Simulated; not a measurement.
No+, configuration [Rn] 5f13 6d1 7s1 (not the ground configuration).

All-electron calculation, scalar-relativistic Kohn-Sham, LDA (Slater exchange, Perdew-Wang correlation), spin-polarised, spherical densities, point nucleus; open shells are filled with parallel spins first (spin-orbit coupling, left out, can overturn this in heavy ions). Program: a radial shooting solver on a logarithmic mesh with Libxc functionals.

Energy parts (hartree):
total: -36574.3235
kinetic: 45505.3717
electron-nucleus: -94889.5982
Hartree: 13364.2802
exchange-correlation: -554.3771

Orbitals (lengths in bohr, moments of r in powers of bohr; <r^-3> diverges for s and p1/2; r(max) is where P^2 peaks; r(90%) holds 90 % of the orbital's charge):
| orbital | occ. | eigenvalue (hartree) | r(max) | <1/r> | r(90%) | <r^-3> |
|---|---|---|---|---|---|---|
| 1s up | 1 | -5526.307 | 0.006602 | 151.3 | 0.0217 | - |
| 1s down | 1 | -5526.307 | 0.006602 | 151.3 | 0.0217 | - |
| 2s up | 1 | -1077.035 | 0.04074 | 35.65 | 0.0764 | - |
| 2s down | 1 | -1077.034 | 0.04074 | 35.65 | 0.0764 | - |
| 2p up | 3 | -854.8493 | 0.03614 | 27.62 | 0.0770 | 74790 |
| 2p down | 3 | -854.8484 | 0.03614 | 27.62 | 0.0770 | 74790 |
| 3s up | 1 | -280.7541 | 0.1164 | 12.95 | 0.185 | - |
| 3s down | 1 | -280.7482 | 0.1164 | 12.95 | 0.185 | - |
| 3p up | 3 | -220.5907 | 0.1222 | 10.74 | 0.199 | 18910 |
| 3p down | 3 | -220.5845 | 0.1222 | 10.74 | 0.199 | 18910 |
| 3d up | 5 | -177.1481 | 0.1004 | 9.830 | 0.188 | 1885 |
| 3d down | 5 | -177.1428 | 0.1004 | 9.831 | 0.188 | 1885 |
| 4s up | 1 | -75.85410 | 0.2581 | 5.673 | 0.386 | - |
| 4s down | 1 | -75.84938 | 0.2581 | 5.673 | 0.386 | - |
| 4p up | 3 | -56.32644 | 0.2817 | 4.811 | 0.427 | 5248 |
| 4p down | 3 | -56.32199 | 0.2817 | 4.811 | 0.427 | 5248 |
| 4d up | 5 | -39.78282 | 0.2841 | 4.335 | 0.451 | 486.0 |
| 4d down | 5 | -39.77789 | 0.2841 | 4.335 | 0.451 | 486.0 |
| 4f up | 7 | -23.25628 | 0.2419 | 3.996 | 0.451 | 112.7 |
| 4f down | 7 | -23.24980 | 0.2419 | 3.996 | 0.451 | 112.7 |
| 5s up | 1 | -17.91968 | 0.5224 | 2.642 | 0.766 | - |
| 5s down | 1 | -17.90202 | 0.5223 | 2.643 | 0.766 | - |
| 5p up | 3 | -11.60282 | 0.5882 | 2.222 | 0.881 | 1388 |
| 5p down | 3 | -11.58158 | 0.5880 | 2.223 | 0.881 | 1389 |
| 5d up | 5 | -5.87126 | 0.6541 | 1.870 | 1.04 | 108.5 |
| 5d down | 5 | -5.84763 | 0.6539 | 1.870 | 1.04 | 108.6 |
| 6s up | 1 | -2.79706 | 1.089 | 1.119 | 1.70 | - |
| 6s down | 1 | -2.77192 | 1.089 | 1.119 | 1.69 | - |
| 6p up | 3 | -1.34589 | 1.337 | 0.8452 | 2.23 | 206.5 |
| 6p down | 3 | -1.31729 | 1.336 | 0.8483 | 2.21 | 208.2 |
| 5f up | 7 | -0.67250 | 0.7812 | 1.311 | 1.63 | 13.77 |
| 5f down | 6 | -0.64629 | 0.7808 | 1.313 | 1.62 | 13.82 |
| 7s up | 1 | -0.42573 | 2.812 | 0.3881 | 4.64 | - |
| 7s down | 0 | -0.37852 | 2.812 | 0.3830 | 4.77 | - |
| 6d up | 1 | -0.29999 | 2.069 | 0.4704 | 4.24 | 5.425 |
| 6d down | 0 | -0.25759 | 2.033 | 0.4711 | 4.34 | 5.548 |

The highest occupied level is 6d up at -8.163 eV. The configuration is held as typed, so some empty levels lie below it. Spin moment in Bohr magnetons: 3.

The run behind this took 0.44 s (wall time) on one thread (processor not recorded).
